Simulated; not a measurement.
Molecule: SbF, net charge 0, triplet state. SMILES: [F][Sb]
Coordinates optimised at B3LYP-D3(BJ)/def2-TZVP:
```
Sb
F 1 1.9374
```
Charge 0, spin multiplicity 3.

Quantity: vertical ionisation energy (to the doublet state of charge +1; each state is the SCF solution reached for its spin), in eV. Cores are frozen in MP2, double hybrids, RPA and coupled cluster. Open shells: UHF or UKS. Spin-orbit coupling is left out. The frozen core is the preceding noble-gas configuration, with the filled d and f shells of earlier blocks. In def2 rows, elements after Kr have scalar-relativistic effective core potentials. CBS(X,Y): correlation extrapolated as X^-3; Hartree-Fock from the larger set.

```csv
level,program,vertical ionisation energy (eV)
PBE/def2-TZVPD,unnamed code,8.76
```

**Question.** Estimate the value at CCSD(T)/CBS(def2-TZVPPD,def2-QZVPPD) as computed with an electronic-structure code.

**Answer.** 8.93 eV
